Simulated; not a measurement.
Reactions of C$_{3}$H$_{5}$F$_{3}$O (`CC(F)OC(F)F`).

Program: an electronic-structure code. Geometries: PBE0-D4/def2-TZVP. ΔE: electronic, gas phase. CBS: MP2 limit from def2 TZ/QZ plus the TZ coupled-cluster correction, frozen cores. This one scheme is used for every species. Triplets are unrestricted, without spin–orbit coupling. Elements past krypton have def2 core potentials. For Ge, In outer-core shells are correlated without core-valence functions, which leaves a few kJ/mol of doubt a bond. Scalar relativity is left out up to krypton. Each species was taken in one conformer, which may not be the lowest.

Question: Order these by ΔE at CCSD(T)/CBS, lowest first. (Best estimate.)
A. `CC(F)OC(F)F` + H₂ → `CCOC(F)F` + H–F
B. `CC(F)OC(F)F` → `COC(F)F` + `[CH]F`
C. `CC(F)OC(F)F` + `CS[SiH]` → `C[Si]SC` + `FCOC(F)F`
D. `CC(F)OC(F)F` + `[InH3]` → `F[CH](F)[InH2]` + `CC(O)F`
E. `CC(F)OC(F)F` + `C#CO` → `C#COC(C)F` + `OC(F)F`
F. `CC(F)OC(F)F` + `[NH2][GeH]([F])[Cl]` → `C[NH][GeH]([F])[Cl]` + `FCOC(F)F`
G. `CC(F)OC(F)F` → `F[C]F` + `CC(O)F`
H. `CC(F)OC(F)F` → `FCOC(F)F` + `[CH2]` (triplet)

Answer: A (-65.9 kJ/mol), C (-10.9 kJ/mol), E (-1.5 kJ/mol), D (+20.5 kJ/mol), F (+69.2 kJ/mol), G (+247.6 kJ/mol), B (+423.8 kJ/mol), H (+463.5 kJ/mol).

Largest T1 diagnostic: 0.018, for `[CH]F`.

Wall-clock times of runs on species here: PBE0-D4/def2-TZVP vibrational analysis (16 runs), 0.15 s to 4.4 min each. They ran on 2 to 4 threads of various AMD EPYC, Arm Neoverse and Intel Xeon processors (where recorded), plus one NVIDIA H100 GPU for 2 of the runs. Some shared hosts and GPUs; development build.
